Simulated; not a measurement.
```yaml
crystal:
  periodic: [false, false, false]
  atoms:
    - {symbol: C, position_ang: [-1.820423, 2.401749, -1.562999]}
    - {symbol: C, position_ang: [-0.830991, 0.520399, 0.371500]}
    - {symbol: C, position_ang: [1.448917, -0.938823, -0.574929]}
    - {symbol: As, position_ang: [2.899778, -3.448248, 1.775742]}
    - {symbol: H, position_ang: [-2.392675, 1.447818, -3.304514]}
    - {symbol: H, position_ang: [-3.458716, 3.430833, -0.841558]}
    - {symbol: H, position_ang: [-0.372857, 3.790450, -2.059408]}
    - {symbol: H, position_ang: [-2.330517, -0.810756, 0.882574]}
    - {symbol: H, position_ang: [-0.330963, 1.511161, 2.117978]}
    - {symbol: H, position_ang: [2.995598, 0.345830, -1.060581]}
    - {symbol: H, position_ang: [0.992281, -1.978382, -2.303888]}
    - {symbol: H, position_ang: [0.372204, -4.623792, 2.510042]}
    - {symbol: H, position_ang: [2.867101, -1.713812, 4.078012]}
basis:
  gaussian: {orbitals: cc-pVDZ}
hamiltonian: {xc: {name: r2SCAN50}}
accuracy: high
scf: {lower_state_search: off}
output: {forces: true}
```

```sh
$ dft run in.yaml --threads 4 --pin off --events-out ev --progress --plain --max-ram 10444MiB
```

It prints (some lines left out):

```
Functional definition: r2SCAN50
2390 factors; integrals over basis functions are off by at most 9.6e-8 eV
mean field evaluation 1: about -64037.3362 eV, gradient 3.2e1 eV
mean field evaluation 2: about -63846.5822 eV, gradient 1.2e2 eV
mean field evaluation 4: about -64035.9446 eV, gradient 4.0e1 eV
mean field evaluation 8: about -64045.2203 eV, gradient 3.8e-2 eV
mean field evaluation 16: about -64045.2204 eV, gradient 1.8e-8 eV
mean field -64045.22036707 eV, -2353.6184370802 hartree, gradient 1.8e-8 eV, S^2 0.000000; 0 other end points of the search recorded, 0 dependent functions left out
reference -64045.22036789 eV, -2353.6184371104 hartree; 30, 30 occupied and 84, 84 virtual orbitals, 2390 factors
Total energy: -64045.22036789 eV, -2353.6184371104 hartree
Atom 0 at    -1.820423     2.401749    -1.562999 Å, force    -0.736089     1.553203    -1.728138 eV/Å
Atom 1 at    -0.830991     0.520399     0.371500 Å, force    -1.211830    -0.292415     2.511319 eV/Å
Atom 2 at     1.448917    -0.938823    -0.574929 Å, force     1.182812     0.464234    -2.774700 eV/Å
Atom 3 at     2.899778    -3.448248     1.775742 Å, force    -2.450002     0.986440     2.067676 eV/Å
Atom 4 at    -2.392675     1.447818    -3.304514 Å, force     0.957272     1.581686     2.903376 eV/Å
Atom 5 at    -3.458716     3.430833    -0.841558 Å, force     2.667031    -1.687705    -1.151064 eV/Å
Atom 6 at    -0.372857     3.790450    -2.059408 Å, force    -2.405118    -2.318077     0.830680 eV/Å
Atom 7 at    -2.330517    -0.810756     0.882574 Å, force     2.587714     2.325822    -0.753289 eV/Å
Atom 8 at    -0.330963     1.511161     2.117978 Å, force    -0.945549    -1.776962    -2.936113 eV/Å
Atom 9 at     2.995598     0.345830    -1.060581 Å, force    -2.691643    -2.281491     0.659253 eV/Å
Atom 10 at     0.992281    -1.978382    -2.303888 Å, force     0.918102     1.906606     2.899649 eV/Å
Atom 11 at     0.372204    -4.623792     2.510042 Å, force     2.103357     0.982004    -0.610915 eV/Å
Atom 12 at     2.867101    -1.713812     4.078012 Å, force     0.023943    -1.443344    -1.917733 eV/Å
Dipole moment:     0.407372    -0.385358     0.066425 e Å
Checks for a lower state left out: stability, starts, cluster_reference, orbital_swaps, neighbouring_geometries, increment
```

(1) What is wrong with this run?

Results:

(1) The coordinates are in bohr but typed as ångström. The calculation finished and met its thresholds. The result belongs to that input, not to the molecule as meant.
